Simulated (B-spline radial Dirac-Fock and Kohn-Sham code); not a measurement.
Core and valence levels of Np⁶⁴⁺

System: Np⁶⁴⁺ in the configuration [Ar] 3d10 4s1; nuclear rms radius 5.7436 fm (A = 237).

Input of the calculation (task.json; shells as n, l, electrons):

```json
{"items": [{
  "Z": 93,
  "q": 64,
  "cfg": [[1, 0, 2], [2, 0, 2], [2, 1, 6], [3, 0, 2], [3, 1, 6], [3, 2, 10], [4, 0, 1]],
  "A": 237,
  "rrms": 5.7436,
  "do": ["binding"]
}]}
```

Command: `python xray_run.py task.json out`

Model: relaxed Dirac-Fock hole states (ΔSCF) with Breit and QED corrections and a finite nucleus. Program: a radial finite-basis atomic code. Electron correlation is not included. Energies are counted from the vacuum level. Not every subshell is listed.

All terms are in eV, carry their sign (relaxation lowers the binding energy) and add up to the binding energy; ⟨r⟩ is the mean radius of the orbital in the initial state.

| subshell | −ε (Koopmans) | relaxation | Gaunt | retardation | self-energy | vacuum polarisation | binding energy | ⟨r⟩ (bohr) |
| --- | --- | --- | --- | --- | --- | --- | --- | --- |
| K (1s) | 123657.4 | -61.06 | -548.53 | 52.44 | -357.40 | 90.59 | 122833.4 | 0.013 |
| L1 (2s) | 26625.4 | -22.74 | -68.74 | 5.40 | -59.31 | 14.49 | 26494.5 | 0.055 |
| L2 (2p1/2) | 25820.3 | -26.08 | -114.74 | 10.81 | -5.72 | 1.79 | 25686.4 | 0.045 |
| L3 (2p3/2) | 21753.5 | -20.77 | -72.87 | 17.34 | -5.68 | -0.39 | 21671.1 | 0.055 |
| M2 (3p1/2) | 9241.6 | -4.28 | -25.49 | 2.15 | -1.92 | 0.50 | 9212.5 | 0.133 |
| M3 (3p3/2) | 8247.3 | -3.12 | -16.14 | 3.98 | -1.73 | -0.11 | 8230.2 | 0.150 |
| M4 (3d3/2) | 7715.5 | -4.65 | -12.34 | 1.34 | 0.71 | -0.13 | 7700.4 | 0.129 |
| M5 (3d5/2) | 7513.2 | -4.11 | -9.11 | 1.46 | 0.20 | -0.12 | 7501.5 | 0.134 |
| N1 (4s) | 4753.7 | -0.28 | -5.72 | 0.66 | -5.08 | 1.24 | 4744.5 | 0.280 |

For the deepest level, K (1s), the Breit terms make up -0.404 % of the binding energy, QED -0.217 % and orbital relaxation -0.050 %.

Spin-orbit splittings: 2p 4015.2 eV, 3p 982.3 eV, 3d 199.0 eV.

Going to the tabulated ground configuration of the next ion removes an electron from N1 (4s), computed at 4744.5 eV. NIST lists 4744 ± 24 eV as the ionisation energy of this species (theoretical), -0.52 eV from the computed value, within the stated uncertainty.
